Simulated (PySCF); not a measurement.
Isomers of C3H7FSi side by side.

PySCF, CAM-B3LYP/def2-SVPD, density fitting, gas phase; each molecule at its own PBE0-D3(BJ)/def2-SVP geometry, one conformer. Singlet excitations by full TDDFT with frozen cores, triplets by Tamm–Dancoff TDDFT and ionisation energies by ΔSCF, from the lowest of the holes tried. 

Torsions of the conformers computed, which needn't be the lowest (atom-mapped SMILES):
- `[CH2:1]=[CH:2][CH2:3][SiH2:4][F:5]`: C1–C2–C3–Si4 -97°, C2–C3–Si4–F5 -173°
- `[CH2:1]=[CH:2][SiH2:3][CH2:4][F:5]`: C1–C2–Si3–C4 123°, C2–Si3–C4–F5 60°
- `[F:1][SiH2:2][CH:3]1[CH2:4][CH2:5]1`: F1–Si2–C3–C4 151°
- `[CH2:1]=[CH:2][C@H:3]([F:4])[SiH3:5]`: C1–C2–C3–F4 -142°

Reference: `C[C@@H]1[SiH2][C@@H]1F`, with HOMO energy -8.11 eV, LUMO energy 0.96 eV, lowest singlet excitation 6.01 eV, lowest triplet excitation 4.78 eV, mean polarisability 64.9 au, dipole moment 1.88 D and vertical ionisation energy 8.96 eV.

Changes against it:

```json
{"molecule": "C/C([SiH3])=C/F", "Δ electronic energy (kcal/mol)": "-17.7", "Δ HOMO energy (eV)": "-0.61", "Δ LUMO energy (eV)": "-0.14", "Δ lowest singlet excitation (eV)": "+0.69", "Δ lowest triplet excitation (eV)": "-0.70", "Δ mean polarisability (au)": "+1.1", "Δ dipole moment (D)": "-0.05", "Δ vertical ionisation energy (eV)": "+0.60"}
{"molecule": "C=C[SiH2]CF", "Δ electronic energy (kcal/mol)": "-13.9", "Δ HOMO energy (eV)": "-1.19", "Δ LUMO energy (eV)": "-0.44", "Δ lowest singlet excitation (eV)": "+0.73", "Δ lowest triplet excitation (eV)": "-0.57", "Δ mean polarisability (au)": "+1.0", "Δ dipole moment (D)": "-0.21", "Δ vertical ionisation energy (eV)": "+1.19"}
{"molecule": "F[SiH2]C1CC1", "Δ electronic energy (kcal/mol)": "-56.8", "Δ HOMO energy (eV)": "-1.84", "Δ LUMO energy (eV)": "+0.14", "Δ lowest singlet excitation (eV)": "+1.75", "Δ lowest triplet excitation (eV)": "+2.65", "Δ mean polarisability (au)": "-5.6", "Δ dipole moment (D)": "+0.29", "Δ vertical ionisation energy (eV)": "+1.84"}
{"molecule": "F[C@@H]1C[C@@H]1[SiH3]", "Δ electronic energy (kcal/mol)": "-11.2", "Δ HOMO energy (eV)": "-1.63", "Δ LUMO energy (eV)": "+0.25", "Δ lowest singlet excitation (eV)": "+1.83", "Δ lowest triplet excitation (eV)": "+2.82", "Δ mean polarisability (au)": "-2.6", "Δ dipole moment (D)": "+0.17", "Δ vertical ionisation energy (eV)": "+1.65"}
{"molecule": "C/C([SiH3])=C\\F", "Δ electronic energy (kcal/mol)": "-19.1", "Δ HOMO energy (eV)": "-0.67", "Δ LUMO energy (eV)": "+0.07", "Δ lowest singlet excitation (eV)": "+0.78", "Δ lowest triplet excitation (eV)": "-0.54", "Δ mean polarisability (au)": "+1.3", "Δ dipole moment (D)": "-1.12", "Δ vertical ionisation energy (eV)": "+0.66"}
{"molecule": "C[C@@H]1[SiH2][C@H]1F", "Δ electronic energy (kcal/mol)": "-1.0", "Δ HOMO energy (eV)": "-0.11", "Δ LUMO energy (eV)": "-0.02", "Δ lowest singlet excitation (eV)": "+0.25", "Δ lowest triplet excitation (eV)": "+0.07", "Δ mean polarisability (au)": "+0.5", "Δ dipole moment (D)": "+0.13", "Δ vertical ionisation energy (eV)": "+0.10"}
{"molecule": "C[Si@@H]1C[C@@H]1F", "Δ electronic energy (kcal/mol)": "-9.5", "Δ HOMO energy (eV)": "-0.02", "Δ LUMO energy (eV)": "+0.16", "Δ lowest singlet excitation (eV)": "+0.14", "Δ lowest triplet excitation (eV)": "+0.46", "Δ mean polarisability (au)": "-1.3", "Δ dipole moment (D)": "+0.09", "Δ vertical ionisation energy (eV)": "+0.03"}
{"molecule": "C[Si@@H]1C[C@H]1F", "Δ electronic energy (kcal/mol)": "-9.3", "Δ HOMO energy (eV)": "-0.04", "Δ LUMO energy (eV)": "+0.17", "Δ lowest singlet excitation (eV)": "+0.32", "Δ lowest triplet excitation (eV)": "+0.54", "Δ mean polarisability (au)": "-1.1", "Δ dipole moment (D)": "+0.92", "Δ vertical ionisation energy (eV)": "+0.05"}
{"molecule": "F[C@H]1CC[SiH2]1", "Δ electronic energy (kcal/mol)": "-17.3", "Δ HOMO energy (eV)": "-1.19", "Δ LUMO energy (eV)": "-0.05", "Δ lowest singlet excitation (eV)": "+0.89", "Δ lowest triplet excitation (eV)": "+1.58", "Δ mean polarisability (au)": "-2.8", "Δ dipole moment (D)": "+0.17", "Δ vertical ionisation energy (eV)": "+1.23"}
{"molecule": "FC1C[SiH2]C1", "Δ electronic energy (kcal/mol)": "-25.0", "Δ HOMO energy (eV)": "-1.78", "Δ LUMO energy (eV)": "+0.13", "Δ lowest singlet excitation (eV)": "+1.73", "Δ lowest triplet excitation (eV)": "+2.17", "Δ mean polarisability (au)": "-3.2", "Δ dipole moment (D)": "-0.09", "Δ vertical ionisation energy (eV)": "+1.78"}
{"molecule": "C=C[C@H](F)[SiH3]", "Δ electronic energy (kcal/mol)": "-10.5", "Δ HOMO energy (eV)": "-0.82", "Δ LUMO energy (eV)": "-0.37", "Δ lowest singlet excitation (eV)": "+0.59", "Δ lowest triplet excitation (eV)": "-0.62", "Δ mean polarisability (au)": "+2.4", "Δ dipole moment (D)": "-0.12", "Δ vertical ionisation energy (eV)": "+0.80"}
```

Rows whose labels were lost:

| row | Δ electronic energy (kcal/mol) | Δ HOMO energy (eV) | Δ LUMO energy (eV) | Δ lowest singlet excitation (eV) | Δ lowest triplet excitation (eV) | Δ mean polarisability (au) | Δ dipole moment (D) | Δ vertical ionisation energy (eV) |
| --- | --- | --- | --- | --- | --- | --- | --- | --- |
| P | -60.1 | -0.67 | -0.21 | +0.67 | -0.59 | -1.4 | -0.25 | +0.68 |
| Q | -66.6 | -1.45 | +0.33 | +1.51 | +2.32 | -6.5 | +0.02 | +1.48 |
| R | -11.0 | -1.53 | +0.25 | +1.90 | +2.90 | -2.2 | -0.57 | +1.55 |

Q: Which row belongs to which of `F[SiH]1CCC1`, `F[C@@H]1C[C@H]1[SiH3]` and `C=CC[SiH2]F`?

A: P = `C=CC[SiH2]F`, Q = `F[SiH]1CCC1` and R = `F[C@@H]1C[C@H]1[SiH3]`. P and Q are told apart most clearly by the lowest triplet excitation (-0.59 against +2.32 eV); P and R are told apart most clearly by the electronic energy (-60.1 against -11.0 kcal/mol); Q and R are told apart most clearly by the electronic energy (-66.6 against -11.0 kcal/mol).

Q: Fit a straight line for the change of the vertical ionisation energy against that of the lowest singlet excitation over the labelled rows, and test it on P, Q and R.

A: Over the 11 labelled rows the slope is 1.05 eV/eV, the intercept -0.02 eV, r = 0.94 and the standard error 0.24 eV. P: predicted +0.68, computed +0.68 eV; Q: predicted +1.56, computed +1.48 eV; R: predicted +1.97, computed +1.55 eV. The mean miss is 0.17 eV, against 0.48 eV for guessing the labelled rows' mean: the line carries over to these rows.

Run times: 15 timed runs behind this (TDDFT CAM-B3LYP/def2-SVPD; inputs of 12 atoms) needed 25 s to 2 min of wall time each (median 45 s), on one thread (processor not recorded).
